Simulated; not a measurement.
Species: Fm21+. Configuration: [Xe] 4f14 5d10 6s1. All-electron calculation, Dirac Kohn-Sham, PBE, spin-unpolarised, spherical densities, finite nucleus; Fermi nuclear charge, rms radius 5.89 fm (estimated from 0.836 A^(1/3) + 0.57 fm). Program: a radial shooting solver on a logarithmic mesh with Libxc functionals.

Normalised radial functions P(r) = r R(r) (large component), r in bohr:

r           5s1/2    5p1/2    6p1/2
0.001547   0.2571   0.0663   0.0387
0.002346   0.3054   0.0962   0.0561
0.003585   0.3383   0.1426   0.0832
0.005477   0.3274   0.2120   0.1236
0.008303   0.2352   0.3066   0.1788
0.01269    0.0236   0.4191   0.2442
0.01939   -0.2807   0.4925   0.2864
0.02963   -0.4972   0.3994   0.2308
0.04491   -0.3041   0.0101   0.0022
0.06862    0.3716  -0.5501  -0.3226
0.1049     0.6674  -0.5506  -0.3085
0.159     -0.3054   0.4333   0.2755
0.2429    -0.9438   0.8878   0.4624
0.3712     0.6443  -0.6210  -0.4894
0.5672     1.6353  -1.6071  -0.4843
0.8597     0.6808  -0.7428   0.9653
1.314      0.0619  -0.0811   0.9545
2.007      0.0007  -0.0013   0.1507
3.043      0.0000  0.0000   0.0029

5s1/2: eigenvalue -896.24 eV, 4 radial nodes at r = 0.0132, 0.0555, 0.144, 0.325 bohr, <r> = 0.556 bohr, 90 % of the charge inside 0.781 bohr. 5p1/2: eigenvalue -816.73 eV, 3 radial nodes at r = 0.0453, 0.136, 0.323 bohr, <r> = 0.570 bohr, 90 % of the charge inside 0.805 bohr. 6p1/2 (empty): eigenvalue -413.60 eV, 4 radial nodes at r = 0.0450, 0.134, 0.307, 0.656 bohr, <r> = 1.05 bohr, 90 % of the charge inside 1.46 bohr.

Timing: the run behind this took 0.22 s of wall time on one thread (processor not recorded).
